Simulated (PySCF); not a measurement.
## Cost against result

Saddle point of CH7ClOSi, closed shell (CH₆OSi ([CH3][O][SiH3]) + HCl → SiH₃Cl ([SiH3][Cl]) + CH₄O ([CH3][OH]); bonds formed: Si1–Cl8, O2–H7; bonds broken: Si1–O2, H7–Cl8), PBE0-D4/def2-TZVP structure:

```tsv
atom	x (Å)	y (Å)	z (Å)
Si1	-0.9564	0.2533	0.9436
O2	0.6326	0.1282	0.0210
C3	0.8973	-0.8054	-1.0347
H4	-0.8957	0.5255	2.3923
H5	-2.1611	0.6195	0.1700
H6	-1.0091	-1.2553	0.9032
H7	0.8120	1.1032	-0.1556
Cl8	-0.2027	2.5464	0.5998
H9	1.9758	-0.8771	-1.1626
H10	0.4894	-1.7630	-0.7203
H11	0.4179	-0.4755	-1.9567
```

Barriers are electronic and count from the start structure reached by relaxing down the imaginary mode.

PySCF 2.14 with density fitting (its default auxiliary sets; JK sets also for MP2 and CCSD(T)); basis: as named in each row; cores frozen in the correlated methods. B3LYP uses VWN-RPA correlation. Extrapolation: Hartree–Fock as exp(−7.88 √X), correlation as X^−2.97.

Times are rough, for one single point on 4 threads of a shared host (Arm Neoverse V1).

The estimate by CCSD(T) at an estimated basis limit (MP2 extrapolated from triple and quadruple zeta, plus CCSD(T) − MP2 in triple zeta) is 18.53 kcal/mol.

```tsv
method	basis	time (s)	barrier (kcal/mol)	method less estimate
HF	STO-3G	under 1	10.02	-8.50
B3LYP-D4	6-31G	4	11.02	-7.50
PBE0-D4	def2-SVP	6	15.91	-2.62
PBE-D4	def2-SVP	6	14.68	-3.84
MP2	def2-QZVPP	9	18.50	-0.02
SPW92	def2-TZVPP	15	10.67	-7.86
PBE0-D4	def2-TZVPP	18	16.47	-2.06
B3LYP-D4	def2-TZVPP	19	19.76	1.23
BHLYP-D4	def2-TZVPP	20	20.84	2.31
PBE-D4	def2-TZVPP	21	15.41	-3.12
CCSD(T)	def2-SVP	41	24.11	5.58
r2SCAN-D4	def2-TZVPP	49	16.86	-1.67
wB97M-V	def2-TZVPP	260	17.50	-1.03
CCSD(T)	def2-TZVPP	1000	20.63	2.10
```

All methods are single points on the PBE0-D4 structures.

No T1 diagnostic of these runs exceeds 0.011.

Hydrogen chloride, the by-product of chloride precursors, can attack films and sites by steps of this kind.

Labels in which every atom is bracketed show which atoms are joined, not bond orders.
